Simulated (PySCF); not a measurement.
Cards and structures have been mixed up. Pair them.

Structures:
1. `C#CC1=CCCCC1=O`
2. `C#C[C@@H]1CCSC1`
3. `C[C+](C)C`

Card P (geometry GFN2-xTB):
- Rotational constants A, B, C: 8.418, 8.408, 4.543 GHz
- Static isotropic polarisability (B3LYP/def2-SVPD): 45.9 au
- Lowest singlet excitation (TDDFT B3LYP/def2-SVPD): 5.70 eV (218 nm, f = 0.000 summed over 2 states within 0.01 eV)
- Core binding energies (ΔSCF SCAN, pcX-2 on the ionised atom, pcseg-1 elsewhere, spin-free X2C): C1s 296.8 (×3), C1s 299.4 eV
- HOMO energy (B3LYP/def2-SVPD): -16.09 eV
- Largest of the computed one-bond spin–spin couplings (means over like bonds) (B3LYP/pcJ-1, spin–dipole term left out): 13C–1H +137.2 (×9), 13C–13C +35.1 (×3) Hz
- Lowest triplet excitation (Tamm–Dancoff) (TDA B3LYP/def2-SVPD): 5.21 eV

Card Q (geometry GFN2-xTB):
* Rotational constants A, B, C: 5.426, 1.411, 1.177 GHz
* Static isotropic polarisability (B3LYP/def2-SVPD): 87.9 au
* Lowest singlet excitation (TDDFT B3LYP/def2-SVPD): 4.99 eV (249 nm, f = 0.000)
* Point group: C1
* 13C chemical shifts (computed TMS as zero) by class (GIAO PBE0/pcSseg-1): 88.7 (1 C), 76.6 (1 C), 42.5 (1 C), 41.6 (1 C), 36.5 (1 C), 36.2 (1 C) ppm

Card R (geometry GFN2-xTB):
- Rotational constants A, B, C: 2.885, 1.414, 0.983 GHz
- Dipole moment (PBE0/pcSseg-1): 4.01 D
- Point group: C1
- HOMO energy (PBE0/pcSseg-1): -7.17 eV

Each SMILES stands for a single optimised conformer of the isolated species, non-relativistic unless stated. Electronic properties by PySCF. NMR classes are plain means over equivalent atoms (diastereotopic ones count apart unless rotation or inversion swaps them), as if these changed places fast.

Question: Which card belongs to which structure?

Answer: P = 3, Q = 2, R = 1. What ties each card to its structure:
- 1 (card R), C8H8O, monoisotopic mass 120.1 u, 9 heavy atoms: an asymmetric top with C = 0.983 GHz, the lowest such constant on the cards; dipole 4.01 D.
- 2 (card Q), C6H8S, monoisotopic mass 112.0 u, 7 heavy atoms: 6 C in 6 classes; the least shielded carbon (88.7 ppm) is an alkyne carbon; an asymmetric top with C = 1.177 GHz; polarisability 87.9 au for 60 electrons.
- 3 (card P), [C4H9]+, monoisotopic mass 57.1 u, 4 heavy atoms: core lines of C; a HOMO at -16.09 eV for the only species of charge +1; a nearly oblate symmetric top with C = 4.543 GHz, the highest such constant on the cards; polarisability 45.9 au for 32 electrons.

Run times: 6 timed runs behind this (inputs of 13 to 17 atoms) needed 8.5 to 30 s of wall time each (median 18 s), on one thread (processor not recorded). For example: B3LYP/pcJ-1 indirect spin-spin coupling (13 atoms), 15 s; TDDFT B3LYP/def2-SVPD (2 runs, 13 to 15 atoms), 8.5 to 29 s each; PBE0/pcSseg-1 NMR shielding (2 runs, 15 to 17 atoms), 20 to 30 s each. Each time covers all that its run computed.
